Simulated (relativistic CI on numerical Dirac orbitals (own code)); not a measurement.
**Electric-dipole lines of Bh XLI**

Computed by Dirac-Coulomb-Breit CI, separate exchange-only KLI orbitals for each configuration, QED by a radiative potential, unscaled Slater integrals (own radial code, finite nucleus).

CI space (outside the closed core [Kr] 4d10): 4f14.5s2.5p5, 4f14.5s.5p6, 4f14.5s2.5p4.5d, 4f14.5s2.5p4.5f, 4f14.5s.5p5.5d, 4f14.5s2.5p4.5g, 4f14.5s.5p5.5f, 4f14.5s2.5p3.5d.5f, 4f13.5s2.5p6, 4f14.5s.5p5.5g, 4f14.5s2.5p4.6s, 4f14.5p6.5d, 4f14.5s.5p4.5d2, 4f14.5s2.5p4.6p, 4f14.5p6.5f, 4f14.5s2.5p3.5f.6s, 4f14.5p6.6s, 4f14.5s.5p4.5d.6s, 4f14.5s2.5p4.6d, 4f14.5s.5p5.6s, 4f13.5s2.5p5.5d, 4f14.5s2.5p3.5f.5g, 4f14.5p6.5g, 4f14.5s.5p4.5d.5g, 4f14.5p5.5d2, 4f14.5p4.5d3, 4f14.5p4.5d2.5f, 4f14.5p4.5d2.5g, 4f14.5s2.5p3.5d.6s, 4f14.5s2.5p2.5d2.6s, 4f14.5s2.5p2.5d.5f.6s, 4f14.5s.5p3.5d2.6s, 4f14.5s2.5p2.5d.5g.6s, 4f14.5s.5p3.5d.5f.6s, 4f14.5s2.5p3.6s2, 4f14.5s2.5p2.5d.6s2, 4f14.5s2.5p2.5f.6s2, 4f14.5s.5p3.5d.6s2, 4f14.5s2.5p2.5g.6s2, 4f14.5s.5p3.5f.6s2. Double excitations out of closed p, d and f shells are left out; levels of such configurations are missing from the list, as are those of other unlisted configurations, and high levels can miss mixing partners. These lack a partner that the ground configuration has and come out too high: 4f13.5s2.5p6, 4f14.5s2.5p4.6s, 4f14.5s2.5p4.6p, 4f14.5s2.5p4.6d, 4f13.5s2.5p5.5d.

```
λ vac (nm)                          Lower                             Upper   A (s⁻¹)  E lower (10³ cm⁻¹)  E upper (10³ cm⁻¹)
    2.7218       4f14.5s2.5p5 2P°_3/2 [1]       4f14.5s2.5p4.6s 2P_3/2 [47]  5.63e+12                 0.0              3674.0
    3.5142       4f14.5s2.5p5 2P°_3/2 [1]       4f14.5s2.5p4.5d 2P_3/2 [21]  5.66e+12                 0.0              2845.6
    3.5160       4f14.5s2.5p5 2P°_3/2 [1]       4f14.5s2.5p4.5d 2S_1/2 [20]  8.01e+12                 0.0              2844.2
    3.5193       4f14.5s2.5p5 2P°_3/2 [1]       4f14.5s2.5p4.5d 2D_5/2 [19]  5.86e+12                 0.0              2841.5
    3.5349   4f14.5s2.5p4.5f 4F°_7/2 [29]   4f14.5s2.5p3.5d.5f 4G_9/2 [359]  5.21e+12              3030.6              5859.5
    3.5375   4f14.5s2.5p4.5f 2G°_9/2 [32]  4f14.5s2.5p3.5d.5f 2H_11/2 [367]  4.82e+12              3048.9              5875.7
    3.5439  4f14.5s2.5p4.5f 4G°_11/2 [35]  4f14.5s2.5p3.5d.5f 4H_13/2 [395]  4.85e+12              3103.5              5925.2
    3.9789     4f14.5s2.5p4.5d 4F_9/2 [8]       4f14.5s.5p5.5d 2F°_7/2 [56]  2.38e+12              1446.8              3960.1
    3.9925     4f14.5s2.5p4.5d 2F_7/2 [5]       4f14.5s.5p5.5d 2F°_5/2 [49]  2.83e+12              1205.9              3710.6
    4.1400     4f14.5s2.5p4.5d 2F_7/2 [5]       4f14.5s.5p5.5d 4F°_7/2 [45]  1.77e+12              1205.9              3621.3
    4.2024     4f14.5s2.5p4.5d 4F_9/2 [8]       4f14.5s.5p5.5d 4F°_9/2 [52]  1.62e+12              1446.8              3826.4
    5.4260     4f14.5s2.5p4.5d 2F_7/2 [5]      4f14.5s2.5p4.5f 2G°_9/2 [32]  1.33e+12              1205.9              3048.9
    5.4438     4f14.5s2.5p4.5d 4D_5/2 [3]      4f14.5s2.5p4.5f 4F°_7/2 [29]  8.73e+11              1193.6              3030.6
    5.9052   4f14.5s2.5p4.5f 2G°_9/2 [32]  4f14.5s2.5p3.5d.5f 2H_11/2 [163]  1.49e+12              3048.9              4742.3
    6.0362     4f14.5s2.5p4.5d 4F_9/2 [8]     4f14.5s2.5p4.5f 4G°_11/2 [35]  1.11e+12              1446.8              3103.5
    6.0435     4f14.5s2.5p4.5d 2F_7/2 [7]      4f14.5s2.5p4.5f 2G°_9/2 [33]  9.16e+11              1439.2              3093.9
    6.1432  4f14.5s2.5p4.5f 4G°_11/2 [35]  4f14.5s2.5p3.5d.5f 2I_13/2 [160]  1.70e+12              3103.5              4731.3
    6.1872      4f14.5s2.5p5 2P°_1/2 [11]       4f14.5s2.5p4.5d 2D_3/2 [37]  1.86e+12              1537.6              3153.8
    6.2327       4f14.5s2.5p5 2P°_3/2 [1]       4f14.5s2.5p4.5d 2D_5/2 [13]  1.65e+12                 0.0              1604.5
    6.3442       4f14.5s2.5p5 2P°_3/2 [1]       4f14.5s2.5p4.5d 2P_3/2 [12]  1.17e+12                 0.0              1576.2
```

Terms are leading LS components. Brackets give the number of a level in order of energy, since labels repeat. The list gives strong lines, with weight on those to low levels, without lines whose two gauges differ by over a factor of 2.5, among the lowest 400 of 8548 levels, so that lines to higher ones, which can be the strongest, are missing. Levels whose partners in the same complex of configurations lie outside the list can be far off, and so can their lines. Rates are taken at the computed energies, electric ones in the length gauge.

At this charge energies of transitions that change n are usually good to better than 1 %, and those within a shell (Δn = 0) to a few per cent.

Q: From the table, what is the radiative lifetime of 4f14.5s2.5p4.6s 2P_3/2?

A: The listed rates from this level add up to about 5.63e+12 s⁻¹, 100 % of its decay; with all channels τ = 1.78e-13 s.

LS names give the leading component of a level, which can be under half, so a name can repeat, a term be missing and a line seem to break the LS rules.

Time and hardware: the run behind this took 6.8 s on one thread of AMD EPYC 9R45 (Zen 5). The host was shared with other jobs.
